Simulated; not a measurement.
Reactions of `CO[SiH2][AlH2]`.

Computed with an electronic-structure code on PBE0-D4/def2-TZVP structures; ΔE is electronic, products minus reactants. CBS: MP2 limit from def2 TZ/QZ plus the TZ coupled-cluster correction, frozen cores. This one scheme is used for every species. DFT in def2-TZVPP. def2 core potentials past Kr. For Ge, Mo, Se outer-core shells are correlated without core-valence functions, which leaves a few kJ/mol of doubt a bond. Scalar relativity is left out up to krypton. Each species was taken in one conformer, which may not be the lowest.

```json
{"reaction": "`CO[SiH2][AlH2]` + `NCS` → `[AlH2][NH]CS` + `CO[SiH3]`", "PBE-D4 (eV)": "-1.04"}
{"reaction": "`CO[SiH2][AlH2]` + CH₃SH → `CO[SiH2]SC` + `[AlH3]`", "PBE-D4 (eV)": "-0.70"}
{"reaction": "`CO[SiH2][AlH2]` + `O[Si](O)(O)O` → `O[Si](O)(O)[O][AlH2]` + `CO[SiH3]`", "PBE-D4 (eV)": "-1.50"}
{"reaction": "`CO[SiH2][AlH2]` + H₂ → `CO[SiH3]` + `[AlH3]`", "PBE-D4 (eV)": "-0.07"}
{"reaction": "`CO[SiH2][AlH2]` + H₂O → `O[SiH2][AlH2]` + CH₃OH", "PBE-D4 (eV)": "0.05"}
{"reaction": "`CO[SiH2][AlH2]` + `[CH3][AlH][GeH3]` → `CO[SiH2][AlH][CH3]` + `[AlH2][GeH3]`", "PBE-D4 (eV)": "0.03"}
{"reaction": "`CO[SiH2][AlH2]` + `C#C` → `C#C[SiH2][AlH2]` + CH₃OH", "PBE-D4 (eV)": "0.32"}
{"reaction": "`CO[SiH2][AlH2]` + `B[Se]C` → `C[Se][BH][AlH2]` + `CO[SiH3]`", "PBE-D4 (eV)": "0.15"}
{"reaction": "`CO[SiH2][AlH2]` + `C[N]=[Mo](=[O])([F])[Cl]` → `[AlH2][SiH2]Cl` + `C[N]=[Mo](=[O])([F])[O]C`", "PBE-D4 (eV)": "0.05"}
{"reaction": "`CO[SiH2][AlH2]` + `C1N[SiH2]1` → `[AlH2][N]1C[SiH2]1` + `CO[SiH3]`", "PBE-D4 (eV)": "-1.08"}
```

**Question.** Give the CCSD(T)/CBS values in the same order. (Best estimate.)

**Answer.** Computed: -1.19, -0.80, -1.77, -0.24, 0.07, 0.05, 0.43, 0.10, 0.17, -1.30 eV.

Largest T1 diagnostic: 0.022, for `C[N]=[Mo](=[O])([F])[Cl]`.

Wall times of runs on species here (2 to 14 atoms): PBE-D4/def2-TZVPP single point (25 runs), 0.1 to 11 s each on 2 to 8 threads, plus one NVIDIA H100 GPU for 2 of the runs; PBE0-D4/def2-TZVP vibrational analysis (23 runs), 0.15 s to 6 min each on 2 to 8 threads, plus one NVIDIA H100 GPU for 2 of the runs. They ran on various AMD EPYC, Arm Neoverse and Intel Xeon processors (where recorded). Some hosts and some GPUs were shared, so the times are rough. The program was a development build.
